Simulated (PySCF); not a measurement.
## Electron correlation in S²⁺ (sulfur, charge +2)

[Ne] 3s2 3p2, high-spin 3P determinant. Computed with PySCF 2.14 in dyall-acv3z, with no relativity, point nucleus. Frozen: 1s2; 12 electrons correlated; the 18 highest virtual orbitals of each spin left out.

```json
{"level": "CCSD", "correlation energy (mhartree)": "-397.04"}
{"level": "(T)", "correlation energy (mhartree)": "-5.21"}
{"level": "CCSD(T)", "correlation energy (mhartree)": "-402.25"}
```

Diagnostics: T1 = 0.0062, D1 = 0.0244, largest double amplitude 0.098.

Cost of the coupled-cluster step: about 80 core-seconds, for 12 correlated electrons.

Iterations:

```
CC2 = 0
CCSD nocc = (np.int64(7), np.int64(5)), nmo = (94, 94)
frozen orbitals [[0, 95, 96, 97, 98, 99, 100, 101, 102, 103, 104, 105, 106, 107, 108, 109, 110, 111, 112], [0, 95, 96, 97, 98, 99, 100, 101, 102, 103, 104, 105, 106, 107, 108, 109, 110, 111, 112]]
max_cycle = 100
direct = 0
conv_tol = 1e-08
conv_tol_normt = 1e-06
diis_space = 8
diis_start_cycle = 0
Init t2, MP2 energy = -0.376742029595302
Init E_corr(UCCSD) = -0.376742029597549
cycle = 1  E_corr(UCCSD) = -0.390654183102829  dE = -0.0139121535  norm(t1,t2) = 0.0437254
cycle = 2  E_corr(UCCSD) = -0.39488381537  dE = -0.00422963227  norm(t1,t2) = 0.0165827
cycle = 3  E_corr(UCCSD) = -0.397052356155809  dE = -0.00216854079  norm(t1,t2) = 0.00749215
cycle = 4  E_corr(UCCSD) = -0.397037725582984  dE = 1.46305728e-05  norm(t1,t2) = 0.00120045
cycle = 5  E_corr(UCCSD) = -0.397033994193575  dE = 3.73138941e-06  norm(t1,t2) = 0.00017007
cycle = 6  E_corr(UCCSD) = -0.397039021537495  dE = -5.02734392e-06  norm(t1,t2) = 5.06341e-05
cycle = 7  E_corr(UCCSD) = -0.39703807479424  dE = 9.46743255e-07  norm(t1,t2) = 9.33275e-06
cycle = 8  E_corr(UCCSD) = -0.397038189979444  dE = -1.15185204e-07  norm(t1,t2) = 1.18708e-06
cycle = 9  E_corr(UCCSD) = -0.397038172978321  dE = 1.70011227e-08  norm(t1,t2) = 2.27715e-07
cycle = 10  E_corr(UCCSD) = -0.397038173435917  dE = -4.57595961e-10  norm(t1,t2) = 5.28243e-08
UCCSD converged
E(UCCSD) = -396.7354961484292  E_corr = -0.3970381734359172
UCCSD(T) correction = -0.00520554871844857
```
